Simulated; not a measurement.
The phosphorus ion P4+, 11 electrons, occupied as [Ne] 3s1. Calculated with a radial shooting solver on a logarithmic mesh with Libxc functionals: scalar-relativistic Kohn-Sham, RPBE, spin-polarised, spherical densities, point nucleus; open shells are filled with parallel spins first.

Unscreened Slater integrals over Kohn-Sham orbitals (eV). They are taken over the spin-up orbitals.

F0(3s,3s): 15.322
F0(3s,2p): 20.166
G1(3s,2p): 1.6954
F0(3s,2s): 19.988
G0(3s,2s): 1.3470
F0(3s,1s): 22.291
G0(3s,1s): 0.69459
F0(2p,2p): 51.922
F2(2p,2p): 23.964
F0(2p,2s): 49.395
G1(2p,2s): 29.390
F0(2p,1s): 72.825
G1(2p,1s): 10.202
F0(2s,2s): 47.736
F0(2s,1s): 67.431
G0(2s,1s): 5.5279
F0(1s,1s): 247.41

Time and hardware: the calculation behind this took 0.14 s (wall time) on one thread (processor not recorded).
